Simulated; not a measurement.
Species: NbO$_{2}$ (charge 0, doublet). The spin state was set by rule; other spins were not relaxed. SMILES: [O]=[Nb]=[O]

Atoms: Nb1, O2, O3. Bonds: Nb1-O2, Nb1-O3.

Optimised bond lengths (Å) and angles (degrees) at several levels: PBE/def2-TZVP with the program; r2SCAN/def2-TZVP with the program; B3LYP-D3(BJ)/def2-TZVP with the program; PBE0/def2-TZVP with the program; wB97X-V/def2-TZVP with the program.

| coordinate | PBE/def2-TZVP | r2SCAN/def2-TZVP | B3LYP-D3(BJ)/def2-TZVP | PBE0/def2-TZVP | wB97X-V/def2-TZVP |
|---|---|---|---|---|---|
| Nb1-O2 | 1.721 | 1.712 | 1.713 | 1.700 | (withheld) |
| O2-Nb1-O3 | 104.3 | 104.5 | 105.2 | 104.9 | (withheld) |

### Question
Fill in the missing entries.

### Answer

- Nb1-O2, wB97X-V/def2-TZVP: 1.697
- O2-Nb1-O3, wB97X-V/def2-TZVP: 105.6
